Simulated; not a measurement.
Results at the PBE0-D4/def2-TZVP geometry: LUMO energy (PBE/def2-TZVPP) -1.01 eV; HOMO–LUMO gap (PBE0/def2-TZVPP) 7.82 eV; size of the dipole moment (ωB97M-V/def2-TZVPP) 3.31 D.

Each molecule was computed in one conformer, which needn't be the lowest.

Question: Which molecule gave them?
A. `FB(Cl)O[SiH3]`
B. `CCB(S)S`
C. `ClBCl`
D. `COB(Br)C(C)C`

Answer: D. The others give `FB(Cl)O[SiH3]`: -1.07, 9.08, 1.82; `ClBCl`: -2.69, 7.52, 0.45; `CCB(S)S`: -1.45, 6.90, 0.53.

Wall times of runs on species here: PBE0-D4/def2-TZVP vibrational analysis (3 runs), 13 s to 3.7 min each. They ran on 2 to 4 threads of AMD EPYC 7R13 or Arm Neoverse V1 (where recorded). Some shared hosts; development build.
